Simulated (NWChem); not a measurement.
Molecule: AlAsH₆; SMILES of its parts [AlH3].[AsH3]

```xyz
8

Al     0.0000     1.9307    -0.1845
H      0.0174     2.5671     1.2841
H      1.3682     1.8635    -1.0126
H     -1.3869     1.8671    -0.9813
As     0.0044    -0.5851     0.5895
H     -1.1290    -1.1096     1.4388
H      1.1418    -1.1082     1.4342
H      0.0029    -1.6871    -0.4433
```
Atoms are numbered in this order, from 1.

Geometry: optimised at PBE0/def2-SVP.

### Question
Give the principal values of the shielding tensors (ppm) of Al1, As5 from BHandHLYP/pcSseg-1, GIAO (NWChem), with their diamagnetic and paramagnetic parts as GIAO splits them.

### Answer
```csv
atom,σ11,σ22,σ33,isotropic,diamagnetic,paramagnetic
Al1,436.9,461.4,461.5,453.3,793.2,-339.9
As5,1779.9,1780.0,1780.0,1779.9,2878.9,-1099.0
```
